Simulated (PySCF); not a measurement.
Positional isomers: silole formyl+trifluoromethyl. Isolated molecules, 0 K electronic values unless said otherwise. One relaxed conformer stands for each flexible species; it need not be the lowest. Strings in code marks are SMILES.

Level of theory: PBE-D3(BJ)/def2-TZVP // B3LYP-D3(BJ)/def2-SVP (PySCF 2.14.0). All candidates: neutral, multiplicity 1. Excitations are Tamm–Dancoff values on a coarser integration grid. The basis has no diffuse functions, so Rydberg states are missing or too high.

```
Property                                        Value
-------------------------------------------  --------
HOMO                                         -6.13 eV
brightest of the four lowest singlets (TDA)   4.12 eV
HOMO–LUMO gap                                 2.11 eV
```

Name which member has these values.
A) `O=CC1=C[Si@@H](C(F)(F)F)C=C1` (O–C–C–C torsion 180°)
B) `O=CC1=CC=C(C(F)(F)F)[SiH2]1` (O–C–C–Si torsion 180°)
C) `O=C[Si@@H]1C=CC(C(F)(F)F)=C1` (O–C–Si–C torsion 129°)
D) `O=C[Si@@H]1C=CC=C1C(F)(F)F` (O–C–Si–C torsion 113°)

B, `O=CC1=CC=C(C(F)(F)F)[SiH2]1` (O–C–C–Si torsion 180°). The others give `O=C[Si@@H]1C=CC=C1C(F)(F)F` (O–C–Si–C torsion 113°): -5.87 eV, 4.41 eV, 2.52 eV; `O=CC1=C[Si@@H](C(F)(F)F)C=C1` (O–C–C–C torsion 180°): -6.26 eV, 4.45 eV, 2.47 eV; `O=C[Si@@H]1C=CC(C(F)(F)F)=C1` (O–C–Si–C torsion 129°): -5.87 eV, 3.02 eV, 2.62 eV
